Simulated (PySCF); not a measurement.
# [Nd(Cp)2]+ relaxed at several levels

Computed with PySCF 2.14.0, def2-SVP on the ligands, density fitting, scalar-relativistic core potentials, no spin-orbit coupling, vacuum. Each row is relaxed at its own level from the same template. Distances are means of the shortest metal–ligand contacts, charges and spins Mulliken's; removal energies are rigid, with the ligand's formal charge and no counterpoise, so too large; for an anion taken off a cation in vacuum most of it is the attraction of opposite charges, and multiply charged cations can part far more cheaply with an electron moved from ligand to metal. lcecp potentials hold a fixed number of 4f electrons in the core, out of states, spins and gaps. Ligands: Cp cyclopentadienyl.

| level | basis on the metal | point group | M–Cp (Å) | charge on M (e) | removal of one Cp (eV) | unstable modes (below −25 cm⁻¹) |
| --- | --- | --- | --- | --- | --- | --- |
| PBE0 | lcecp-1-SVP with ECP49 | D5d | 2.703 | 1.19 | 13.35 | 2 |

What does the calculation give for TPSS, lcecp-1-SVP with ECP49?

point group: C1, M–Cp (Å): 2.661, charge on M (e): 0.94, removal of one Cp (eV): 13.54, unstable modes (below −25 cm⁻¹): not given.
```xyz
21

Nd   -0.8215    0.1370   -0.0003
C     0.1779    1.1834    2.2691
C    -0.8781    0.3279    2.7073
C    -0.5004   -1.0161    2.4188
C     0.7826   -0.9936    1.7942
C     1.2045    0.3699    1.7071
H     0.2165    2.2704    2.3902
H    -1.7875    0.6432    3.2275
H    -1.0739   -1.9128    2.6732
H     1.3718   -1.8672    1.5033
H     2.1694    0.7208    1.3345
C     0.1377   -1.2386   -2.0893
C    -0.8900   -0.4193   -2.6521
C    -0.4690    0.9378   -2.5606
C     0.8168    0.9621   -1.9370
C     1.1958   -0.3859   -1.6586
H     0.1424   -2.3320   -2.0546
H    -1.8120   -0.7761   -3.1207
H    -1.0132    1.8064   -2.9437
H     1.4358    1.8484   -1.7719
H     2.1497   -0.7104   -1.2366
```

Members with unstable modes aren't minima as they stand: saddle points kept by symmetry or, where the modes are soft, flat surfaces and noise. Moved off a saddle point of the template and relaxed again: TPSS. One start shape was tried for each, so a minimum needn't be the lowest isomer.

Timing: 7 timed runs behind this (inputs of 21 atoms) needed 5.1 s to 7.3 min of wall time each (median 35 s), on 4 threads of Arm Neoverse V1 or Arm Neoverse V2. The hosts were shared with other jobs.
